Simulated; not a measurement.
Reactions of `FCOCF`.

Computed with an electronic-structure code on PBE0-D4/def2-TZVP structures; ΔE is electronic, products minus reactants. CBS: MP2 limit from def2 TZ/QZ plus the TZ coupled-cluster correction, frozen cores. This one scheme is used for every species. One conformer a species, not always the lowest.

**Question.** Order these by ΔE at CCSD(T)/CBS, lowest first. (Estimate.)
A. `FCOCF` + `N=C=O` → `O=C=NCF` + `OCF`
B. `FCOCF` + `CSS` → `CSSCF` + `OCF`
C. `FCOCF` + `CCF` → `FCCCOCF` + H–F
D. `FCOCF` + `[NH2][AlH2]` → `FC[NH][AlH2]` + `OCF`

**Answer.** C (-27.2 kJ/mol), B (-15.7 kJ/mol), D (-4.3 kJ/mol), A (+9.7 kJ/mol).

Largest T1 diagnostic: 0.018, for `N=C=O`.

Wall-clock times of runs on species here: PBE0-D4/def2-TZVP vibrational analysis (9 runs), 1.2 to 98 s each. They ran on 2 threads of Arm Neoverse V1 or Arm Neoverse V2 (where recorded). Some shared hosts; development build.
